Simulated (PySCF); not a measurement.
C2H2Cl2Si, SMILES [SiH](Cl)(C#C)Cl. Heavy atoms are numbered as in [SiH:1]([Cl:2])([Cl:3])[C:4]#[CH:5]. Hydrogens are named by the atom that carries them.

Geometry: B3LYP-D3(BJ)/def2-SVP.

Computed with PBE/def2-TZVP in PySCF.

ESP charges are fitted to the potential on shells at 1.4 to 2.0 van der Waals radii. Atomic charges (e), one atom of each kind:

| atom | ESP fit | Mulliken | IAO | Löwdin | meta-Löwdin |
|---|---|---|---|---|---|
| Si1 (SiH) | -0.05 | 0.48 | 0.95 | -0.36 | 0.82 |
| Cl2 | -0.04 | -0.19 | -0.28 | 0.26 | -0.26 |
| C4 | 0.13 | -0.13 | -0.35 | -0.22 | -0.30 |
| C5 (CH) | -0.40 | -0.15 | -0.15 | -0.06 | -0.11 |
| H on Si1 | 0.08 | 0.00 | -0.11 | -0.02 | -0.08 |
| H on C5 | 0.32 | 0.18 | 0.21 | 0.13 | 0.18 |

Computed Mayer and Wiberg (Löwdin basis) orders of the bonds:
| bond | Mayer | Wiberg |
|---|---|---|
| Si1–Cl2 | 1.20 | 1.84 |
| Si1–Cl3 | 1.20 | 1.84 |
| Si1–C4 | 1.03 | 1.20 |
| C4–C5 | 2.67 | 2.97 |
